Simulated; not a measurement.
Gas-phase electronic energies from the program, PBE0-D4/def2-TZVP geometries. CCSD(T)/CBS is the MP2 limit (def2-TZVPP, def2-QZVPP) plus CCSD(T) − MP2 in def2-TZVPP, frozen cores. This one scheme is used for every species. DFT in def2-TZVPP. Elements past krypton have def2 core potentials. For In outer-core shells are correlated without core-valence functions, which leaves a few kJ/mol of doubt a bond. One conformer a species, not always the lowest.

Consider the ligand exchange at the In–C bond: `C[CH2][In]([F])[SH]` + CH₃OH → `C[O][In]([F])[SH]` + `CC`.

(1) Is it downhill or uphill in electronic energy at CCSD(T)/CBS, and by how much? (Best estimate.)

(2) What do these levels give: revPBE-D4, r2SCAN-D4, B97M-V, PBE0-D4, PBE, r2SCANh, BHLYP, CAM-B3LYP, HF/def2-SVP, HF/def2-QZVPP, MP2/def2-QZVPP, MP2/CBS(def2)? (Best estimate.)

Largest T1 diagnostic among the species: 0.016.

Results:

(1) The program gave: Downhill: ΔE = -7.9 kcal/mol.

(2) Computed: revPBE-D4 -7.6, r2SCAN-D4 -8.7, B97M-V -10.6, PBE0-D4 -6.6, PBE -7.6, r2SCANh -8.3, BHLYP -9.0, CAM-B3LYP -9.3, HF/def2-SVP -10.6, HF/def2-QZVPP -10.8, MP2/def2-QZVPP -7.3, MP2/CBS(def2) -7.3 kcal/mol.

In def2-TZVPP, CCSD(T) changes the Hartree–Fock value by +2.8 kcal/mol (the triples alone add −0.1 kcal/mol) and MP2 changes it by +3.4 kcal/mol. Leaving LDA and LC-ωPBE aside and taking each functional with its dispersion term where it has one, the values, not all of them listed here, spread over 4.1 kcal/mol, from B97M-V to HSE06-D4. LDA lies +1.6 kcal/mol from PBE without D4. From r2SCAN to r2SCAN0 (25 % exact exchange), in def2-TZVPP and without D4, ΔE moves by +1.1 kcal/mol.

Wall times of runs on species here (6 to 11 atoms): revPBE-D4/def2-TZVPP single point (4 runs), 0.6 to 4.5 s each on 2 to 4 threads; CCSD(T)/def2-SVP single point (4 runs), 0.5 to 18 s each on 2 to 4 threads; MP2/def2-QZVPP single point (2 runs), 14 to 47 s each on 4 threads; CCSD(T)/def2-QZVPP single point (2 runs), 87 s to 4.8 min each on 2 threads. The processor was Intel Xeon at 2.8 GHz (where recorded). Some hosts were shared with other jobs. The program was a development build.
